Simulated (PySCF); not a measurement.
Cost against size for one kind of job: PySCF 2.14.0, density-fitted response routines, GIAO PBE0/pcSseg-1 NMR shielding, non-relativistic, gas phase; work: shieldings, charges and field gradients. Hardware: one thread, Arm Neoverse N1 (aarch64) (shared host). Other jobs ran on the host; a repeat could differ by tens of per cent or more.

```json
{"species (SMILES)": "C[SiH2][SiH2]CBr", "atoms": "14", "electrons": "84", "basis functions": "168", "SCF cycles": "12", "wall time": "?"}
{"species (SMILES)": "C[SiH2][C@H]([SiH3])Br", "atoms": "14", "electrons": "84", "basis functions": "168", "SCF cycles": "11", "wall time": "?"}
{"species (SMILES)": "C[Si@@H](Br)C[SiH3]", "atoms": "14", "electrons": "84", "basis functions": "168", "SCF cycles": "11", "wall time": "?"}
{"species (SMILES)": "C=C[Si@H](Br)C(Cl)Cl", "atoms": "12", "electrons": "106", "basis functions": "189", "SCF cycles": "12", "wall time": "54 s"}
{"species (SMILES)": "O=CC#CCN([SiH3])[SiH3]", "atoms": "17", "electrons": "76", "basis functions": "195", "SCF cycles": "15", "wall time": "64 s"}
{"species (SMILES)": "CC(=O)C#C[Si@H](N)[SiH3]", "atoms": "17", "electrons": "76", "basis functions": "195", "SCF cycles": "15", "wall time": "61 s"}
{"species (SMILES)": "C#C[Si@@H](C)NC(=O)[SiH3]", "atoms": "17", "electrons": "76", "basis functions": "195", "SCF cycles": "15", "wall time": "63 s"}
{"species (SMILES)": "C=CCC(=O)CC[AsH2]", "atoms": "19", "electrons": "88", "basis functions": "215", "SCF cycles": "13", "wall time": "85 s"}
{"species (SMILES)": "CC#[N+][B@@H-]([AsH2])B(C)C", "atoms": "20", "electrons": "86", "basis functions": "220", "SCF cycles": "13", "wall time": "90 s"}
{"species (SMILES)": "C[C@@H]([GeH3])CC[C@H](F)C#N", "atoms": "21", "electrons": "96", "basis functions": "237", "SCF cycles": "13", "wall time": "1.9 min"}
```

Q: Estimate the withheld figures.

A: `C[SiH2][SiH2]CBr`: 42 s; `C[SiH2][C@H]([SiH3])Br`: 42 s; `C[Si@@H](Br)C[SiH3]`: 34 s.

Q: Which species took longest, and how many times the shortest run?

A: `C[C@@H]([GeH3])CC[C@H](F)C#N`, at 1.9 min: about 3.4 times the shortest (34 s).
